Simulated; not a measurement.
The numbers below are computed, except where a source is named.
Species: the plutonium ion Pu78+. Configuration: [Ne] 3s2 3p4 (the NIST ground configuration). Level of theory: scalar-relativistic Kohn-Sham, exchange-only LDA, spin-polarised, spherical densities, point nucleus; open shells are filled with parallel spins first (spin-orbit coupling, left out, can overturn this in heavy ions) (a radial shooting solver on a logarithmic mesh with Libxc functionals). Some entries of the table are withheld. Estimate them.

orbital  occ.  eigenvalue (hartree)  r(max) (bohr)  <r> (bohr)
1s up       1             -4760.989       0.007801     0.01320
1s down     1             -4760.575       0.007801     0.01320
2s up       1                   (1)        0.04649     0.05498
2s down     1                   (2)        0.04650     0.05498
2p up       3             -955.7857        0.03991     0.05140
2p down     3             -955.3611        0.03992     0.05140
3s up       1             -439.6415         0.1273      0.1346
3s down     1             -438.6259         0.1273      0.1347
3p up       3                   (3)         0.1289      0.1365
3p down     1                   (4)         0.1289      0.1366

Answer. 
(1) 2s up eigenvalue (hartree): -1104.091
(2) 2s down eigenvalue (hartree): -1103.749
(3) 3p up eigenvalue (hartree): -397.1089
(4) 3p down eigenvalue (hartree): -396.0988

Time and hardware: the run behind this took 0.13 s of wall time on one thread (processor not recorded).
